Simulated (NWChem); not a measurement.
```csv
,SMILES,formula,geometry optimised at
A,[CH3][Ga]([CH3])[F],C2H6FGa,PBE-D3(BJ)/def2-SVP
B,O=C1O[SiH2]O1,CH2O3Si,PBE-D3(BJ)/def2-SVP
C,C(=C(\Cl)F)(/C)F,C3H3ClF2,PBE0/def2-SVP
D,FB(/C=C\F)N,C2H4BF2N,PBE0/def2-SVP
```

Task: Rank by dipole moment, lowest first, as NWChem gives it at B97-D/6-31G*. Flexible species stand in one conformer each, which need not be the lowest.

Result: D (1.35 D), C (1.74 D), A (2.58 D), B (4.48 D)
